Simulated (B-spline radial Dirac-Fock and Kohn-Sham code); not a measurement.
# Ac³⁺: non-radiative channels of the 2p3/2 vacancy

System: actinium as Ac³⁺ in the configuration [Xe] 4f14 5d10 6s2 6p6.

Input file task.json (cfg lists n, l and occupation; rrms is the nuclear radius in fm):

```json
{"items": [{
  "Z": 89,
  "q": 3,
  "cfg": [[1, 0, 2], [2, 0, 2], [2, 1, 6], [3, 0, 2], [3, 1, 6], [3, 2, 10], [4, 0, 2], [4, 1, 6], [4, 2, 10], [4, 3, 14], [5, 0, 2], [5, 1, 6], [5, 2, 10], [6, 0, 2], [6, 1, 6]],
  "A": 227,
  "rrms": 5.6697,
  "do": ["binding", "quiet", "decay"],
  "holes": ["K", "L1", "L2", "L3", "M1", "M2", "M3", "M4", "M5", "N1", "N2", "N3", "N4", "N5", "N6", "N7"]
}]}
```

Run with: `python xray_run.py task.json out`

These are calculated numbers from a radial atomic solver; the model is one-electron (LDA, Dirac) transition rates at Dirac-Fock energies. Kinetic energies are configuration averages from the vacuum level; the two-hole energies are estimated from single-hole states.

```
transition  kinetic energy (eV)  width (meV)  share (%)
   L3-M1M3               6834.0          133        3.0
   L3-M2M3               7168.3          230        5.2
   L3-M3M3               7911.6          263        6.0
   L3-M3M4               8456.3          298        6.7
   L3-M3M5               8613.2          387        8.8
   L3-M4M5               9147.3          819       18.5
   L3-M5M5               9301.4          515       11.7
   L3-M4N5              11775.9          128        2.9
   L3-M5N4              11890.1          156        3.5
   L3-M5N5              11927.7          185        4.2
```

The listed channels hold 70 % of the non-radiative rate. Summed by principal shells, of 4.42 eV in all: LMM 64.4 %, LMN 26.9 %, LMO 4.6 %, LNN 2.6 %, LNO 0.9 %, LMP 0.4 %.
